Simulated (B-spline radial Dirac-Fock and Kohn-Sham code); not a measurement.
## Scattering functions of In⁴³⁺

System: the In⁴³⁺ ion in the configuration [He] 2s2 2p2.

The run's input, task.json:

```json
{"items": [{
  "Z": 49,
  "q": 43,
  "cfg": [[1, 0, 2], [2, 0, 2], [2, 1, 2]],
  "A": 115,
  "rrms": 4.6156,
  "do": ["scatter"],
  "s": [0.0, 0.04, 0.06, 0.07, 0.09, 0.12, 0.15, 0.19, 0.24, 0.3, 0.39, 0.49, 0.63, 0.8, 1.02, 1.3, 1.66, 2.11, 2.69, 3.43, 4.38, 5.58, 7.11],
  "pz": [0, 0.1, 0.2, 0.3, 0.4, 0.5, 0.6, 0.8, 1.0, 1.2, 1.4, 1.6, 1.8, 2.0, 2.5, 3.0, 4.0, 5.0, 7.0, 10.0, 15.0, 20.0, 30.0, 40.0, 60.0, 100.0],
  "hv_scatter": [1000, 8047.8, 10000, 17479.3, 50000, 100000, 200000, 1000000]
}]}
```

Run with: `python xray_run.py task.json out`

Model: relativistic Hartree-Fock (Dirac-Fock) wave functions, averaged over the configuration. Program: a radial atomic solver. f₀ is the Fourier transform of the spherical electron density, S the Waller-Hartree incoherent function, and s = sin θ/λ.

```
s (Å⁻¹)     f₀      S
      0  6.000  0.000
   0.04  5.999  0.001
   0.06  5.998  0.003
   0.07  5.998  0.003
   0.09  5.996  0.006
   0.12  5.993  0.010
   0.15  5.989  0.016
   0.19  5.983  0.025
   0.24  5.973  0.040
    0.3  5.958  0.063
   0.39  5.929  0.105
   0.49  5.888  0.165
   0.63  5.816  0.269
    0.8  5.708  0.424
   1.02  5.536  0.666
    1.3  5.273  1.022
   1.66  4.883  1.524
   2.11  4.351  2.156
   2.69  3.667  2.882
   3.43  2.904  3.580
   4.38  2.193  4.142
   5.58  1.677  4.552
   7.11  1.359  4.898
```

f₀ starts at the number of electrons, 6, and has fallen to half at s ≈ 3.34 Å⁻¹. The sum of ⟨r²⟩ over the electrons is 0.06433 bohr².

Values without a named source are computed, but for edge energies of neutral atoms, which are taken from tables.
